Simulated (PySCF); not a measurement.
# Radial density of Ra (radium, neutral)

r2SCAN, [Rn] 6d2, high-spin 3F determinant (an excited configuration). All numbers are calculated (PySCF 2.14, scalar relativity by spin-free X2C-1e, in aug-cc-pVTZ-X2C (10s9p7d4f, 100 functions)).

```csv
r (bohr),4πr²ρ (e/bohr),4πr²(ρα − ρβ)
0.0181,109.6,-0.0010
0.0305,143.4,-0.0011
0.0513,165.7,0.0047
0.0863,135.1,0.0114
0.145,153.0,0.0001
0.244,98.42,0.0142
0.410,86.22,0.0034
0.690,34.30,0.0478
1.16,14.70,-0.0114
1.95,5.912,0.1944
3.29,1.259,0.4991
5.53,0.2682,0.2598
9.30,0.03659,0.0366
15.6,0.0005027,0.0005
```

Densities and radii are taken from the X2C orbitals without a picture-change correction, which distorts them close to the nucleus.

Spin-orbit coupling, absent here, splits the open shell strongly.

(1) Where is the radial spin density 4πr²(ρα − ρβ) most negative, and why is it negative at all?

Results:

(1) Around r = 1.16 bohr, down to -0.0114 e/bohr: exchange with the open shell polarises the paired shells in an unrestricted calculation.
